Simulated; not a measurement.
The numbers below are computed, except where a source is named.
Ho4+, configuration [Xe] 4f9. Code: a radial shooting solver on a logarithmic mesh with Libxc functionals. Model: scalar-relativistic Kohn-Sham, PBEsol, spin-unpolarised, spherical densities, finite nucleus; Fermi nuclear charge, rms radius 5.2022 fm.

Local quantities along the radius. ELF = 1/(1 + alpha^2) is the electron localisation function; alpha = (tau - tau_W)/tau_unif compares the Pauli kinetic energy density with that of the uniform gas; s = |grad rho|/(2 (3 pi^2)^(1/3) rho^(4/3)) is the reduced gradient; -r V(r) is the screened charge that the Kohn-Sham potential presents (atomic units). tau is taken from the large components.

r (bohr),ELF,alpha,s,-r V(r)
0.0007491,0.999,0.02347,1.000,66.75
0.001007,0.999,0.02383,0.8508,66.64
0.001354,0.999,0.02484,0.7398,66.50
0.001821,0.999,0.02677,0.6600,66.31
0.002448,0.999,0.03007,0.6057,66.06
0.003291,0.999,0.03558,0.5730,65.73
0.004424,0.998,0.04495,0.5597,65.28
0.005996,0.996,0.06231,0.5657,64.68
0.008062,0.991,0.09528,0.5914,63.90
0.01084,0.973,0.1657,0.6372,62.90
0.01457,0.901,0.3308,0.6955,61.61
0.01959,0.661,0.7165,0.7228,59.99
0.02634,0.370,1.306,0.6076,57.95
0.03541,0.370,1.305,0.3636,55.47
0.04761,0.620,0.7834,0.2831,52.49
0.06402,0.743,0.5876,0.3812,48.94
0.08607,0.565,0.8770,0.4901,44.81
0.1157,0.340,1.392,0.3481,40.16
0.1556,0.583,0.8465,0.2203,35.17
0.2108,0.732,0.6057,0.4155,29.80
0.2835,0.352,1.356,0.5763,24.53
0.3811,0.368,1.310,0.1777,19.46
0.5124,0.716,0.6297,0.2998,14.75
0.6889,0.555,0.8952,0.5572,10.85
0.9262,0.322,1.451,0.5692,8.067
1.245,0.555,0.8959,0.5679,6.329
1.674,0.641,0.7476,1.027,5.300
2.251,0.315,1.474,2.312,4.663
3.026,0.024,6.331,6.689,4.418
4.069,0.000,66.97,28.60,4.167

On this mesh the ELF has minima near r = 0.030, 0.12, 0.33, 0.93 bohr, which separate the shells, and maxima near 0.064 (0.74), 0.21 (0.73), 0.51 (0.72), 1.4 (0.65).

Run time: the run behind this needed 0.14 s on one thread of Arm Neoverse V2. The host was shared with other jobs.
